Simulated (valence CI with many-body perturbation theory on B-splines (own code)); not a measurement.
Md20+: electric-dipole lines

Computed by relativistic CI+MBPT: three valence electrons over a frozen Dirac-Fock core [Xe] 4f14 5d10, radial functions for each j: 7 s, 7 p, 7 d, 7 f, 4 g, 2 h, with the one-electron correlation potential Σ1, the two-electron term Σ2, the three-electron term Σ3, Breit, model QED; selected CI, second order for the rest, scaled by the run's own slope (own B-spline code, finite nucleus).

No measured levels were compared; by estimate terms of the open shell hold to a few per cent of their energy, and close levels can change places; configurations with another count of f electrons can be misplaced by thousands of cm⁻¹. Excitations out of the core, of the other parity, are not computed and may begin above about 119 eV (a cautious bound); beyond it only levels of the ground parity were kept, without lifetimes.

Lines 201 to 250 of 510 in falling wavelength, among levels below 957310 cm⁻¹, chosen from the strongest by gf and those to the six lowest levels. Wavelengths and rates use the calculated energies, so an error of 4000 cm⁻¹ moves a line at 18.30 nm by 0.73 % and its rate by three times that or more. Electric multipoles are in the length gauge, E1 and E2 with the static RPA response of the core. Weak lines are less certain than strong ones. Lines between different terms over intervals too small for the method are left out, as are lines whose strength nearly cancels. Where a level lies close to another of its J and parity, the split of strength between their lines is uncertain. The highest levels of a list are the least certain.

Levels are named by their leading jj configuration (3d3/2^4 stands for four electrons in 3d with j = 3/2), which in mixed levels can hold well under half, so a name can repeat and another be missing. Letters in brackets count levels of one name in rising energy.

| λ vac (nm) | Upper | Lower | A (s⁻¹) | S (a.u.) |
| --- | --- | --- | --- | --- |
| 18.30 | (5f5/2^2 6p3/2) J=7/2 [a] | (5f5/2^2 6s) J=5/2 | 1.28e+10 | 3.09e-01 |
| 18.29 | (5f5/2 5f7/2 6p3/2) J=7/2 [b] | (5f5/2 5f7/2 6s) J=5/2 [b] | 1.78e+10 | 4.31e-01 |
| 18.28 | (5f7/2^2 6p3/2) J=9/2 [a] | (5f7/2^2 6s) J=11/2 | 8.49e+09 | 2.56e-01 |
| 18.26 | (5f5/2 5f7/2 6p3/2) J=5/2 [a] | (5f5/2 5f7/2 6s) J=5/2 [b] | 8.07e+09 | 1.45e-01 |
| 18.24 | (5f7/2^2 6p3/2) J=9/2 [a] | (5f7/2^2 6s) J=7/2 | 1.13e+10 | 3.38e-01 |
| 18.23 | (5f5/2 5f7/2 6p3/2) J=1/2 [a] | (5f5/2 5f7/2 6s) J=3/2 [b] | 1.46e+10 | 8.76e-02 |
| 18.18 | (5f5/2 5f7/2 6p3/2) J=9/2 [a] | (5f5/2 5f7/2 6s) J=9/2 [b] | 2.64e+10 | 7.84e-01 |
| 18.17 | (5f7/2^2 6p3/2) J=5/2 [a] | (5f7/2^2 6s) J=5/2 | 5.67e+09 | 1.01e-01 |
| 18.17 | (5f5/2 5f7/2 6p3/2) J=13/2 [a] | (5f5/2 5f7/2 6s) J=13/2 | 8.13e+09 | 3.37e-01 |
| 18.16 | (5f7/2^2 6p3/2) J=13/2 | (5f7/2^2 6s) J=11/2 | 3.08e+10 | 1.28e+00 |
| 18.13 | (5f5/2^2 6p3/2) J=7/2 [b] | (5f5/2 5f7/2 6s) J=7/2 [a] | 3.62e+09 | 8.51e-02 |
| 18.11 | (5f5/2 5f7/2 6p3/2) J=3/2 [b] | (5f5/2 5f7/2 6s) J=1/2 | 1.12e+10 | 1.31e-01 |
| 18.07 | (5f5/2 5f7/2 6p3/2) J=5/2 [c] | (5f7/2^2 6s) J=7/2 | 2.34e+10 | 4.08e-01 |
| 18.05 | (5f7/2^2 6p3/2) J=11/2 [a] | (5f7/2^2 6s) J=11/2 | 4.60e+09 | 1.60e-01 |
| 18.03 | (5f5/2 6s 6p3/2) J=7/2 [b] | (5f7/2 6s^2) J=7/2 | 1.97e+09 | 4.56e-02 |
| 18.03 | (5f7/2^2 6p3/2) J=7/2 [a] | (5f7/2^2 6s) J=5/2 | 1.26e+10 | 2.92e-01 |
| 18.00 | (5f5/2 5f7/2 6p3/2) J=11/2 [b] | (5f5/2 5f7/2 6s) J=13/2 | 3.16e+09 | 1.09e-01 |
| 17.98 | (5f7/2^2 6p3/2) J=13/2 | (5f7/2^2 6s) J=13/2 | 4.24e+10 | 1.70e+00 |
| 17.98 | (5f5/2^2 6p3/2) J=3/2 [b] | (5f5/2 5f7/2 6s) J=3/2 [a] | 2.09e+10 | 2.40e-01 |
| 17.98 | (5f5/2 5f7/2 6p3/2) J=7/2 [a] | (5f5/2 5f7/2 6s) J=7/2 [b] | 1.61e+10 | 3.70e-01 |
| 17.98 | (5f5/2^2 6p3/2) J=7/2 [a] | (5f5/2^2 6s) J=9/2 | 1.44e+10 | 3.31e-01 |
| 17.97 | (5f7/2 6s 6p3/2) J=5/2 [a] | (5f7/2 6s^2) J=7/2 | 3.40e+08 | 5.84e-03 |
| 17.97 | (5f5/2 5f7/2 6p3/2) J=1/2 [a] | (5f5/2 5f7/2 6s) J=3/2 [a] | 4.97e+10 | 2.85e-01 |
| 17.96 | (5f5/2 5f7/2 6p3/2) J=11/2 [c] | (5f5/2 5f7/2 6s) J=11/2 [b] | 4.17e+10 | 1.43e+00 |
| 17.95 | (5f5/2 5f7/2 6p3/2) J=3/2 [a] | (5f5/2 5f7/2 6s) J=5/2 [a] | 5.61e+10 | 6.40e-01 |
| 17.94 | (5f5/2 5f7/2 6p3/2) J=7/2 [a] | (5f5/2 5f7/2 6s) J=5/2 [a] | 1.16e+10 | 2.64e-01 |
| 17.94 | (5f5/2 5f7/2 6p3/2) J=13/2 [b] | (5f5/2 5f7/2 6s) J=11/2 [b] | 3.31e+10 | 1.32e+00 |
| 17.94 | (5f5/2 5f7/2 6p3/2) J=9/2 [a] | (5f5/2 5f7/2 6s) J=7/2 [a] | 1.95e+10 | 5.57e-01 |
| 17.92 | (5f5/2^2 6p3/2) J=9/2 | (5f5/2^2 6s) J=9/2 | 4.28e+10 | 1.21e+00 |
| 17.92 | (5f5/2^2 6p3/2) J=5/2 [a] | (5f5/2^2 6s) J=5/2 | 4.37e+09 | 7.44e-02 |
| 17.91 | (5f5/2 5f7/2 6p3/2) J=9/2 [a] | (5f5/2 5f7/2 6s) J=9/2 [a] | 1.04e+10 | 2.95e-01 |
| 17.91 | (5f5/2 5f7/2 6p3/2) J=7/2 [b] | (5f5/2 5f7/2 6s) J=7/2 [b] | 2.12e+10 | 4.80e-01 |
| 17.91 | (5f7/2^2 6p3/2) J=9/2 [a] | (5f7/2^2 6s) J=9/2 | 2.14e+10 | 6.06e-01 |
| 17.89 | (5f5/2 6p1/2 6p3/2) J=5/2 [a] | (5f5/2 6s 6p1/2) J=3/2 | 1.18e+10 | 2.01e-01 |
| 17.88 | (5f5/2 5f7/2 6p3/2) J=11/2 [a] | (5f5/2 5f7/2 6s) J=9/2 [a] | 4.30e+10 | 1.46e+00 |
| 17.88 | (5f7/2^2 6p3/2) J=5/2 [a] | (5f7/2^2 6s) J=7/2 | 3.73e+10 | 6.32e-01 |
| 17.88 | (5f5/2 5f7/2 6p3/2) J=7/2 [a] | (5f5/2 5f7/2 6s) J=9/2 [b] | 1.08e+10 | 2.45e-01 |
| 17.88 | (5f5/2 5f7/2 6p3/2) J=5/2 [a] | (5f5/2 5f7/2 6s) J=7/2 [b] | 2.78e+10 | 4.70e-01 |
| 17.87 | (5f5/2^2 6p3/2) J=3/2 [a] | (5f5/2^2 6s) J=5/2 | 1.18e+10 | 1.33e-01 |
| 17.86 | (5f7/2^2 6p3/2) J=11/2 [b] | (5f7/2^2 6s) J=11/2 | 4.89e+10 | 1.65e+00 |
| 17.86 | (5f5/2 5f7/2 6p3/2) J=3/2 [c] | (5f5/2 5f7/2 6s) J=1/2 | 2.87e+10 | 3.23e-01 |
| 17.86 | (5f5/2 5f7/2 6p3/2) J=1/2 [b] | (5f7/2^2 6s) J=3/2 | 4.83e+10 | 2.72e-01 |
| 17.86 | (5f7/2^2 6p3/2) J=9/2 [b] | (5f7/2^2 6s) J=7/2 | 1.61e+10 | 4.52e-01 |
| 17.85 | (5f5/2 5f7/2 6p3/2) J=11/2 [b] | (5f5/2 5f7/2 6s) J=9/2 [b] | 4.88e+10 | 1.64e+00 |
| 17.84 | (5f5/2 5f7/2 6p3/2) J=5/2 [a] | (5f5/2 5f7/2 6s) J=5/2 [a] | 5.54e+09 | 9.31e-02 |
| 17.82 | (5f7/2 6p1/2 6p3/2) J=9/2 [a] | (5f7/2 6s 6p1/2) J=7/2 [b] | 3.04e+09 | 8.48e-02 |
| 17.81 | (5f5/2 5f7/2 6p3/2) J=7/2 [b] | (5f5/2 5f7/2 6s) J=9/2 [b] | 1.16e+10 | 2.60e-01 |
| 17.81 | (5f7/2 6p1/2 6p3/2) J=7/2 [a] | (5f7/2 6s 6p1/2) J=7/2 [b] | 5.14e+09 | 1.15e-01 |
| 17.79 | (5f5/2 5f7/2 6p3/2) J=9/2 [a] | (5f5/2 5f7/2 6s) J=11/2 [a] | 1.44e+10 | 3.99e-01 |
| 17.79 | (5f7/2^2 6p3/2) J=1/2 | (5f5/2 5f7/2 6s) J=1/2 | 2.63e+10 | 1.46e-01 |

Time and hardware: the calculation behind this took 1.7 min of wall time on one thread of Intel Xeon at 2.3 GHz. The host was shared with other jobs, which can slow a run.
